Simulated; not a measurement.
Reactions of `B[Si](C)(F)[SiH3]`.

Isolated molecules relaxed with PBE0-D4/def2-TZVP; ΔE leaves out vibrations. CCSD(T)/CBS adds triple-zeta CCSD(T) − MP2 to the extrapolated MP2 energy (def2 sets, frozen cores). This one scheme is used for every species. For As, Ge outer-core shells are correlated without core-valence functions, which leaves a few kJ/mol of doubt a bond. Scalar relativity is left out up to krypton. One conformer a species, not always the lowest. Close contacts that the SMILES don't draw, and that count in the energies: H···B 1.36 Å in `B[As](C)[SiH3]`.

```tsv
reaction	HF/CBS(def2) (kJ/mol)
`B[Si](C)(F)[SiH3]` + `C[AsH][SiH3]` → `B[As](C)[SiH3]` + `C[SiH](F)[SiH3]`	2
`B[Si](C)(F)[SiH3]` + `N[SiH]([SiH3])S` → `BN[SiH]([SiH3])S` + `C[SiH](F)[SiH3]`	-169
`B[Si](C)(F)[SiH3]` + `CCN` → `BNCC` + `C[SiH](F)[SiH3]`	-183
`B[Si](C)(F)[SiH3]` + `BO` → `BOB` + `C[SiH](F)[SiH3]`	-158
`B[Si](C)(F)[SiH3]` + `[NH2][GeH3]` → `B[NH][GeH3]` + `C[SiH](F)[SiH3]`	-177
`B[Si](C)(F)[SiH3]` + `O[SiH3]` → `BO[SiH3]` + `C[SiH](F)[SiH3]`	-181
`B[Si](C)(F)[SiH3]` + H₂ → `C[SiH](F)[SiH3]` + BH₃	-70
```

(1) Give the CCSD(T)/CBS values in the same order. (Estimate.)

Largest T1 diagnostic: 0.014, for `BO`.

## Answers

(1) The program gave: -67, -167, -180, -131, -171, -161, -36 kJ/mol.

Wall-clock times of runs on species here (2 to 13 atoms): PBE0-D4/def2-TZVP relaxation (16 runs), 0.15 to 55 s each; PBE0-D4/def2-TZVP vibrational analysis (13 runs), 0.15 s to 2.9 min each. They ran on 2 to 4 threads of various Arm Neoverse and Intel Xeon processors (where recorded). Some hosts were shared, and the program was a development build.
